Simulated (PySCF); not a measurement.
## AtF at r²SCAN

Level: r²SCAN. PySCF, scalar-relativistic core potentials, basis sets At aug-cc-pVDZ-PP with ECP60, F aug-cc-pVDZ.

```
state                                           : ¹Σ⁺ (singlet), closed shell
bond length                                     : 204.2 pm
harmonic wavenumber                             : 572 cm⁻¹
force constant                                  : 3.36 mdyn/Å
rotational constant Be                          : 0.2320 cm⁻¹
anharmonicity ωexe                              : 2.52 cm⁻¹
vibration–rotation constant αe                  : 0.00135 cm⁻¹
well depth De to At + F                         : 66.0 kcal/mol
dissociation energy D0                          : 65.2 kcal/mol
HOMO–LUMO gap                                   : 2.23 eV
bond order (Mayer)                              : 0.63
dipole moment (positive dipole means At(−)F(+)) : -2.48 D
```

Spin–orbit coupling is left out, which matters for elements this heavy, above all for dissociation energies.
